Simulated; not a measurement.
C2H8GaN can be A, `C[N](C)[GaH2]`, or B, `CC[NH][GaH2]`.

Gas-phase electronic energies from the program, PBE0-D4/def2-TZVP geometries. CCSD(T)/CBS is the MP2 limit (def2-TZVPP, def2-QZVPP) plus CCSD(T) − MP2 in def2-TZVPP, frozen cores. Functionals use def2-TZVPP. B3LYP here is the variant with VWN-RPA as its local correlation; programs differ in this. For Ga outer-core shells are correlated without core-valence functions, which leaves a few kJ/mol of doubt a bond. Scalar relativity is left out up to krypton. One conformer a species, not always the lowest.

Q: Which isomer does CCSD(T)/CBS put lower? Give the gap. (Best estimate.)

A: The calculation gave: B, by 35.4 kJ/mol.

Q: Give E(B) − E(A) in kJ/mol with CCSD(T)/def2-TZVPP, HF/def2-TZVPP, MP2/def2-TZVPP, B3LYP, CCSD(T)/def2-SVP, B2PLYP, PBE0-D4. (Best estimate.)

A: Computed: CCSD(T)/def2-TZVPP -33.4, HF/def2-TZVPP -38.8, MP2/def2-TZVPP -33.8, B3LYP -34.3, CCSD(T)/def2-SVP -29.9, B2PLYP -34.1, PBE0-D4 -33.8. None reverses the order clearly.

Q: Does the order hold for the free energy at 298.15 K (harmonic terms from PBE0-D4)? (Estimate.)

A: The calculation gave: Yes: G(B) − G(A) = -37.3 kJ/mol, for one conformer each.

Largest T1 diagnostic: 0.015.

From BLYP to BHLYP (50 % exact exchange), in def2-TZVPP and without D4, E(B) − E(A) moves by −3.5 kJ/mol. In def2-TZVPP, CCSD(T) changes the Hartree–Fock value by +5.4 kJ/mol (the triples alone add +1.3 kJ/mol) and MP2 changes it by +4.9 kJ/mol.

Wall times of runs on species here (12 atoms): PBE0-D4/def2-TZVPP single point (2 runs), 3.2 to 6 s each; PBE0-D4/def2-TZVP relaxation (2 runs), 25 to 72 s each; MP2/def2-QZVPP single point, 59 s; PBE0-D4/def2-TZVP vibrational analysis (2 runs), 2.8 to 5.7 min each. They ran on 4 threads of Arm Neoverse V1 or Intel Xeon at 2.5 GHz. The hosts were shared with other jobs. The program was a development build.
